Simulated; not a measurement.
Results of a calculation; reference values are marked as such.
Question: The lawrencium ion Lr12+ is in [Hg] 5f11. Level of theory: non-relativistic Kohn-Sham, PBE, spin-polarised, spherical densities, point nucleus (a radial shooting solver on a logarithmic mesh with Libxc functionals). Open shells are filled with parallel spins first. One electron is removed from 5d, 5f, 6s, 5p in turn, with full relaxation. Which removal costs least, and what does each cost?

Answer: 6s 224.41 eV; 5f 226.46 eV; 5d 373.10 eV; 5p 491.09 eV. The 6s electron leaves first.

Timing: 5 timed runs behind this took 0.18 to 0.19 s of wall time each (median 0.18 s), on one thread (processor not recorded).
